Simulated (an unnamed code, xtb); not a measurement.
## Relative energy of two structures of BrClHIn2

Structure I is a doublet given by its coordinates and structure II is `[Cl][In]([Br])[InH]`, a doublet. Both are isolated molecules in the gas phase, relaxed with B3LYP-D3(BJ)/def2-SVP; the shapes shown needn't be the lowest conformers.

I (Å):

```yaml
atoms:
  - { symbol: Br, position_ang: [2.9972, 3.8202, -0.4088] }
  - { symbol: Cl, position_ang: [1.0864, 0.5881, -0.8732] }
  - { symbol: In, position_ang: [1.6400, 2.5683, -2.6757] }
  - { symbol: In, position_ang: [2.2103, 1.7104, 1.2192] }
  - { symbol: H, position_ang: [0.8414, 2.3211, 2.2035] }
```

Close contacts (Å): Br1–In3 2.92, Br1–In4 2.78, Cl2–In3 2.73, Cl2–In4 2.63, In4–H5 1.79.

II (Å):

```xyz
5

Br   -0.7463   -2.2838    1.4456
Cl   -0.8771   -0.4606   -2.2340
In    0.5490   -1.3867   -0.5486
In    3.3971   -0.8785   -0.4231
H     4.6081   -2.0636   -0.9995
```

Task: Which of the two would you expect CCSD(T)/def2-SVP + ΔMP2/def2-TZVPP electronic energies to favour?

Result: Structure I; the calculation gives E(II) − E(I) = +101.7 kJ/mol.

How the difference moves with the method:

```tsv
level	geometry	E(II) − E(I) (kJ/mol)	departure from the last row (kJ/mol)	job, with rough time for the two
B3LYP-D3(BJ)/def2-SVP	B3LYP-D3(BJ)/def2-SVP	+112.5	+10.8	optimisation, 2.4 min
HF/def2-SVP	B3LYP-D3(BJ)/def2-SVP	+86.8	−14.9	part of the CCSD(T) run
MP2/def2-SVP	B3LYP-D3(BJ)/def2-SVP	+87.4	−14.3	part of the CCSD(T) run
CCSD(T)/def2-SVP	B3LYP-D3(BJ)/def2-SVP	+89.3	−12.4	single point
CCSD(T)/def2-SVP + ΔMP2/def2-TZVPP	B3LYP-D3(BJ)/def2-SVP	+101.7		single point, 3 min
```

The levels shown agree on the order. The largest departure from CCSD(T)/def2-SVP + ΔMP2/def2-TZVPP is that of HF/def2-SVP, 14.9 kJ/mol. Levels run at GFN2-xTB geometries aren't shown. The last row adds to CCSD(T) the change of the MP2 difference between the two basis sets, here +12.4 kJ/mol.

With harmonic frequencies from B3LYP-D3(BJ)/def2-SVP (ideal gas, rigid rotor, one conformer each, 1000 K, 1 atm): on the last row, ΔE + ΔZPE = +101.1 kJ/mol. A mode under 50 cm⁻¹ makes harmonic enthalpies and free energies unreliable, so none is given.

Open shells are spin-unrestricted. The correlated steps freeze 22 core orbitals; the filled d shell of Br and In is correlated, in a basis made for valence electrons. Atoms past krypton carry core potentials in the def2 sets and no spin–orbit term is included. Codes used: unnamed code; the last row on 2 threads of Arm Neoverse V1 on a shared host.
